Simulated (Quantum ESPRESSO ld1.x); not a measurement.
Values are calculated unless marked as measured or tabulated.
Question: Am42+, configuration [Kr] 4d10 4f7 (the NIST ground configuration). Code: ld1.x of Quantum ESPRESSO 7.5. Model: scalar-relativistic Kohn-Sham, LDA (Slater exchange, VWN5 correlation), spin-polarised, spherical densities, point nucleus; open shells are filled with parallel spins first. Some entries of the table are withheld. Estimate them.

| orbital | occ. | eigenvalue (eV) | <1/r> (bohr^-1) |
|---|---|---|---|
| 1s down | 1 | -127278 | 130.6 |
| 1s up | 1 | -127278 | 130.6 |
| 2s up | 1 | -25468.7 | 30.77 |
| 2s down | 1 | -25468.0 | 30.77 |
| 2p up | 3 | -21203.0 | 25.17 |
| 2p down | 3 | -21202.4 | 25.17 |
| 3s up | 1 | -7738.12 | 11.34 |
| 3s down | 1 | -7726.84 | 11.35 |
| 3p up | 3 | -6561.26 | 9.778 |
| 3p down | 3 | -6549.29 | 9.790 |
| 3d up | 5 | -5601.69 | 9.036 |
| 3d down | 5 | -5592.16 | 9.047 |
| 4s up | 1 | -3129.36 | 5.158 |
| 4s down | 1 | -3113.76 | 5.147 |
| 4p up | 3 | (1) | (2) |
| 4p down | 3 | (3) | (4) |
| 4d up | 5 | -2351.77 | 4.180 |
| 4d down | 5 | -2337.51 | 4.167 |
| 4f up | 7 | -1987.57 | 3.900 |
| 4f down | 0 | -1970.93 | 3.891 |

Answer: 
(1) 4p up eigenvalue (eV): -2725.23
(2) 4p up <1/r> (bohr^-1): 4.550
(3) 4p down eigenvalue (eV): -2710.81
(4) 4p down <1/r> (bohr^-1): 4.538

The run behind this took 0.98 s of wall time on one thread (processor not recorded).
